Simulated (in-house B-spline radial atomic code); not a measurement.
Values are calculated unless marked as measured or tabulated.
## Extrapolating the RPA correlation energy in partial waves: the meitnerium ion Mt⁴⁺

All-electron RPA on PBE orbitals from an all-electron radial atomic-structure program (B-spline basis), scalar-relativistic (spin-free one-electron X2C), finite nucleus, configuration [Rn] 5f14 6d5, highest spin. Without the two-electron picture change, the correlation of inner shells comes somewhat too large for so heavy an element. With empty states up to angular momentum L the sums are:

```tsv
L	E_c(L) (hartree)
5	-8.548700
6	-9.228676
7	-9.598678
```

For large l each further wave adds A/(l + 1/2)⁴, because the basis must build the cusp where two electrons meet.

Problem. Estimate the limit from L = 6 and L = 7.

Solution. Wave 7 adds -0.370002, against a sum of (l + 1/2)⁻⁴ of 3.16049e-04, so A = -1170.7. The sum over l > 7 is ζ(4, 8.5) = 6.4602e-04, close to 1/(3 × 8³) = 6.5104e-04. The tail is -0.756306 and the limit -10.35498 hartree.

Problem. How good is the estimate?

Solution. A run to L = 11 sums to -10.07139 and extrapolates to -10.24170 hartree, 19.68 millihartree from the run before, so it has not settled and is itself too deep. The estimate differs from that by -113.29 millihartree, while the bare sum at L = 7 misses 643.0 millihartree (6.3 %).

Cost: 7 timed runs behind this took 9.2 to 18 s of wall time each (median 14 s), on one thread (processor not recorded).
